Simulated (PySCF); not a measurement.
C5H12N2.
SMILES: `NC[C@@H](N)C1CC1`

Vertical excitations from PySCF (density fitting, frozen core in the response, grid level 2 and gas phase unless stated; continuum runs use non-equilibrium linear response for the excitations) on a GFN2-xTB geometry. Reference run:

```tsv
settings	S1, eV (f)	S2, eV (f)	S3, eV (f)	S4, eV (f)	S5, eV (f)	S6, eV (f)	T1, eV (Tamm–Dancoff)	mean α (au)
PBE0/def2-SVPD, full TDDFT, 6 singlets	6.21 (0.017)	6.43 (0.027)	6.56 (0.012)	6.84 (0.001)	6.85 (0.013)	6.93 (0.002)	6.01	76.4
```

**Question.** What do these settings give: PBE0/def2-SVPD, IEF-PCM chloroform, level shift 0.1 Eh, start guess sap, full TDDFT, 1 singlet?

**Answer.** 
```
                                                                                      settings    S1, eV (f)  S2, eV (f)  S3, eV (f)  S4, eV (f)  S5, eV (f)  S6, eV (f)  T1, eV (Tamm–Dancoff)  mean α (au)
PBE0/def2-SVPD, IEF-PCM chloroform, level shift 0.1 Eh, start guess sap, full TDDFT, 1 singlet  6.46 (0.028)           –           –           –           –           –                      –         94.5
```

S1 moves by +0.25 eV. States are counted by energy in each run and needn't keep their character from row to row.

**Question.** Give the leading configurations of S1 (H = HOMO, L = LUMO) and the HOMO–LUMO gap of each run.

**Answer.** 
```
                                                                                      settings  S1 configurations (weight)  S1 (eV)  orbital gap (eV)  S1 − gap (eV)
                                                        PBE0/def2-SVPD, full TDDFT, 6 singlets        H→L 0.72, H→L+3 0.18     6.21              7.34          -1.13
PBE0/def2-SVPD, IEF-PCM chloroform, level shift 0.1 Eh, start guess sap, full TDDFT, 1 singlet        H→L 0.77, H→L+3 0.17     6.46              7.68          -1.22
```

The structure is a single GFN2-xTB conformer; no vibrational corrections.

The values belong to the conformer `[NH2:1][CH2:2][C@@H:3]([NH2:4])[CH:5]1[CH2:6][CH2:7]1`: N1–C2–C3–N4 57°, C2–C3–C5–C6 157°, H–N1–C2–C3 -54°, H–N1–C2–C3 63°, H–N4–C3–C2 64°, H–N4–C3–C2 -178°.

Cost: of two timed runs behind this (TDDFT PBE0/def2-SVPD; inputs of 19 atoms), the shorter took 1.9 min of wall time and the longer 2.2 min, on one thread of Intel Xeon at 2.5 GHz. The hosts were shared with other jobs.
